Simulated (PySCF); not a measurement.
PySCF input (BP86/def2-SVP):

```python
from pyscf import gto, dft

mol = gto.M(
    atom='''
    Br   -0.00000000   -0.00000000   -1.72518900
    H     0.00000000    0.00000000    0.00000000
    Br    0.00000000    0.00000000    1.72518900
    ''',
    basis='def2-svp',
    charge=-1,
    spin=0,
    verbose=4,
)

mf = dft.RKS(mol, xc='bp86')
mf.grids.level = 3
mf.conv_tol = 1e-9
mf.max_cycle = 100
mf.max_memory = 1500
mf.kernel()
if not mf.converged:
    mf = mf.newton()
    mf.kernel(mf.make_rdm1())
mf.dip_moment()
```

Output:

```
PySCF version 2.14.0

[INPUT] verbose = 4
[INPUT] num. atoms = 3
[INPUT] num. electrons = 72
[INPUT] charge = -1
[INPUT] spin (= nelec alpha-beta = 2S) = 0
[INPUT] symmetry False subgroup None
[INPUT] Mole.unit = angstrom
[INPUT] Symbol           X                Y                Z      unit          X                Y                Z       unit  Magmom
[INPUT]  1 Br     0.000000000000   0.000000000000  -1.725189000000 AA    0.000000000000   0.000000000000  -3.260134723112 Bohr   0.0
[INPUT]  2 H      0.000000000000   0.000000000000   0.000000000000 AA    0.000000000000   0.000000000000   0.000000000000 Bohr   0.0
[INPUT]  3 Br     0.000000000000   0.000000000000   1.725189000000 AA    0.000000000000   0.000000000000   3.260134723112 Bohr   0.0

nuclear repulsion = 209.347176716812
number of shells = 27
number of NR pGTOs = 155
number of NR cGTOs = 69
basis = def2-svp
ecp = {}

******** <class 'pyscf.dft.rks.RKS'> ********
method = RKS
initial guess = minao
damping factor = 0
level_shift factor = 0
DIIS = <class 'pyscf.scf.diis.CDIIS'>
diis_start_cycle = 1
diis_space = 8
diis_damp = 0
SCF conv_tol = 1e-09
SCF conv_tol_grad = None
SCF max_cycles = 100
direct_scf = True
direct_scf_tol = 1e-13
XC library pyscf.dft.libxc version 7.1.2
    S. Lehtola, C. Steigemann, M. J. T. Oliveira, and M. A. L. Marques,  SoftwareX 7, 1–5 (2018)
XC functionals = bp86
    A. D. Becke,  Phys. Rev. A 38, 3098 (1988)
    J. P. Perdew,  Phys. Rev. B 33, 8822 (1986)
    J. P. Perdew,  Phys. Rev. B 34, 7406–7406 (1986)
radial grids:
    Treutler-Ahlrichs [JCP 102, 346 (1995); DOI:10.1063/1.469408] (M4) radial grids

becke partition: Becke, JCP 88, 2547 (1988); DOI:10.1063/1.454033
pruning grids: <function nwchem_prune>
grids dens level: 3
symmetrized grids: False
atomic radii adjust function: <function treutler_atomic_radii_adjust>
small_rho_cutoff = 0
Set gradient conv threshold to 3.16228e-05
Initial guess from minao.
tot grids = 50656
init E= -5146.6245312822
  HOMO = -0.295175010287425  LUMO = -0.0245436552775913  gap/eV = 7.36425
cycle= 1 E= -5148.91649557317  delta_E= -2.29  |g|= 0.295  |ddm|= 1.34
  HOMO = 0.00746812982410423  LUMO = 0.242780400209802  gap/eV = 6.40317
cycle= 2 E= -5148.92733499345  delta_E= -0.0108  |g|= 0.245  |ddm|= 0.963
  HOMO = -0.0292468046728224  LUMO = 0.22339122988315  gap/eV = 6.87463
cycle= 3 E= -5148.94349436257  delta_E= -0.0162  |g|= 0.0783  |ddm|= 0.452
  HOMO = -0.0311077435357934  LUMO = 0.219011473864497  gap/eV = 6.80609
cycle= 4 E= -5148.94409203634  delta_E= -0.000598  |g|= 0.00784  |ddm|= 0.047
  HOMO = -0.030786689391463  LUMO = 0.219849289693319  gap/eV = 6.82015
cycle= 5 E= -5148.94410946896  delta_E= -1.74e-05  |g|= 0.00183  |ddm|= 0.00983
  HOMO = -0.0309643590225729  LUMO = 0.219543478269681  gap/eV = 6.81667
cycle= 6 E= -5148.94411062261  delta_E= -1.15e-06  |g|= 0.000164  |ddm|= 0.00242
  HOMO = -0.0309553447975387  LUMO = 0.219579042559678  gap/eV = 6.81739
cycle= 7 E= -5148.94411063362  delta_E= -1.1e-08  |g|= 9.21e-06  |ddm|= 0.000249
  HOMO = -0.0309561343831496  LUMO = 0.219576245041078  gap/eV = 6.81733
cycle= 8 E= -5148.94411063362  delta_E= -7.28e-12  |g|= 1.47e-07  |ddm|= 1.53e-05
  HOMO = -0.0309561505209639  LUMO = 0.219576276712653  gap/eV = 6.81733
Extra cycle  E= -5148.94411063363  delta_E= -3.64e-12  |g|= 1.59e-07  |ddm|= 3.46e-07
converged SCF energy = -5148.94411063363

WARN: System has nonzero charge -1; the dipole moment is origin-dependent.
Location of origin: [0. 0. 0.]

Dipole moment(X, Y, Z, Debye):  0.00000, -0.00000,  0.00000
```

The dipole moment of an ion depends on the origin.

The geometry given is a B3LYP-D3(BJ)/def2-TZVP minimum.
